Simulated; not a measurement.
Values are calculated unless marked as measured or tabulated.
Hs3+, 105 electrons, occupied as [Rn] 5f14 6d4 7s1.

Level of theory: scalar-relativistic Kohn-Sham, r2SCAN, spin-polarised, spherical densities, finite nucleus; open shells are filled with parallel spins first (spin-orbit coupling, left out, can overturn this in heavy ions); meta-GGA in the generalised Kohn-Sham scheme; Fermi nuclear charge, rms radius 5.97 fm (estimated from 0.836 A^(1/3) + 0.57 fm) (a radial shooting solver on a logarithmic mesh with Libxc functionals).

Energy parts (eV):
| part | energy |
|---|---|
| total | -1157262.10 |
| kinetic | 1486464.71 |
| electron-nucleus | -3040432.51 |
| Hartree | 413991.11 |
| exchange-correlation | -17285.41 |

Orbitals (lengths in bohr, moments of r in powers of bohr; r(max) is where P^2 peaks):
| orbital | occ. | eigenvalue (eV) | r(max) |
|---|---|---|---|
| 1s up | 1 | -174333.2 | 0.005801 |
| 1s down | 1 | -174333.2 | 0.005801 |
| 2s up | 1 | -34927.92 | 0.03681 |
| 2s down | 1 | -34927.71 | 0.03681 |
| 2p up | 3 | -26915.35 | 0.03346 |
| 2p down | 3 | -26915.17 | 0.03346 |
| 3s up | 1 | -9301.808 | 0.1059 |
| 3s down | 1 | -9301.777 | 0.1059 |
| 3p up | 3 | -7146.560 | 0.1132 |
| 3p down | 3 | -7146.523 | 0.1132 |
| 3d up | 5 | -5730.024 | 0.09364 |
| 3d down | 5 | -5729.906 | 0.09364 |
| 4s up | 1 | -2628.453 | 0.2348 |
| 4s down | 1 | -2628.309 | 0.2348 |
| 4p up | 3 | -1928.465 | 0.2595 |
| 4p down | 3 | -1928.359 | 0.2595 |
| 4d up | 5 | -1386.393 | 0.2621 |
| 4d down | 5 | -1386.249 | 0.2621 |
| 4f up | 7 | -868.4402 | 0.2222 |
| 4f down | 7 | -868.2915 | 0.2223 |
| 5s up | 1 | -676.5773 | 0.4718 |
| 5s down | 1 | -676.1596 | 0.4718 |
| 5p up | 3 | -448.1652 | 0.5351 |
| 5p down | 3 | -447.8283 | 0.5352 |
| 5d up | 5 | -254.3068 | 0.5902 |
| 5d down | 5 | -254.0111 | 0.5903 |
| 6s up | 1 | -138.7290 | 0.9566 |
| 6s down | 1 | -137.4974 | 0.9536 |
| 6p up | 3 | -80.9466 | 1.163 |
| 6p down | 3 | -78.0515 | 1.151 |
| 5f up | 7 | -75.8868 | 0.6685 |
| 5f down | 7 | -75.2210 | 0.6680 |
| 6d up | 4 | -35.8566 | 1.537 |
| 7s up | 1 | -35.0718 | 2.154 |
| 6d down | 0 | -30.9587 | 1.495 |
| 7s down | 0 | -29.4176 | 2.177 |

The highest occupied level is 7s up at -35.072 eV. The electron density at the nucleus is 2.819e+07 e/bohr^3 (large components only). Summed over all electrons, <r^2> = 54.72 bohr^2, which gives a Langevin (diamagnetic) susceptibility term of -43.3 x 10^-6 cm^3/mol. The density falls to 0.001 e/bohr^3 at r = 3.73 bohr. Spin moment in Bohr magnetons: 5. The spin density at the nucleus is 1440 e/bohr^3 (1s 7, 2s -13, 3s 9, 4s 17, 5s 3, 6s -207, 7s 1623).

The calculation behind this took 3.7 s (wall time) on one thread (processor not recorded).
